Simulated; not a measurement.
H2F4Ga2, singlet, at the geometry of the source list; HF/6-31G* run with an electronic-structure code.

Input for the program:
Input:
```yaml
crystal:
  periodic: [false, false, false]
  atoms:
    - {symbol: Ga, position_ang: [1.26510000, 0.00000000, 0.00000000]}
    - {symbol: Ga, position_ang: [-1.26510000, 0.00000000, -0.00000000]}
    - {symbol: H, position_ang: [-0.00000000, 1.33270000, -0.00000000]}
    - {symbol: F, position_ang: [2.08290000, -0.00000000, 1.52740000]}
    - {symbol: F, position_ang: [2.08290000, -0.00000000, -1.52740000]}
    - {symbol: H, position_ang: [-0.00000000, -1.33270000, -0.00000000]}
    - {symbol: F, position_ang: [-2.08290000, -0.00000000, 1.52740000]}
    - {symbol: F, position_ang: [-2.08290000, -0.00000000, -1.52740000]}
basis:
  gaussian:
    orbitals: 6-31G*
hamiltonian:
  xc: hf
scf: {lower_state_search: full}
```

What the program printed (banner, timings and long lists left out):

```
Functional definition: HF
1190 factors; integrals over basis functions are off by at most 7.6e-4 eV
mean field evaluation 1: about -115506.2541 eV, gradient 5.5e1 eV
mean field evaluation 2: about -115506.2999 eV, gradient 5.6e1 eV
mean field evaluation 4: about -115512.0844 eV, gradient 2.8e0 eV
mean field evaluation 8: about -115512.1143 eV, gradient 2.5e-1 eV
mean field -115512.11446434 eV, -4244.9919096413 hartree, gradient 2.1e-5 eV, S^2 0.000000; 0 other end points of the search recorded, 0 dependent functions left out
reference -115512.11446434 eV, -4244.9919096413 hartree; 50, 50 occupied and 84, 84 virtual orbitals, 1190 factors
Total energy: -115512.11446434 eV, -4244.9919096413 hartree
```
